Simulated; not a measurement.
Input for the program:
Input:
```yaml
crystal:
  periodic: [false, false, false]
  atoms:
    - {symbol: F, position_ang: [0.01888970, 1.09187156, -0.24723650]}
    - {symbol: O, position_ang: [-0.02243225, -0.00276003, 0.56897714]}
    - {symbol: F, position_ang: [0.00105008, -1.08941820, -0.25852096]}
basis:
  gaussian:
    orbitals: cc-pVTZ
magnetization: {spin_polarized: false}
correlation: {method: mp2}
```

Task: What does this run give for the MP2 correlation energy, number of basis functions, total energy?

Result: 
```json
{
 "MP2 correlation energy": "-0.7516 Eh",
 "number_of_basis_functions": "90",
 "total_energy": "-274.315247 Ha"
}
```
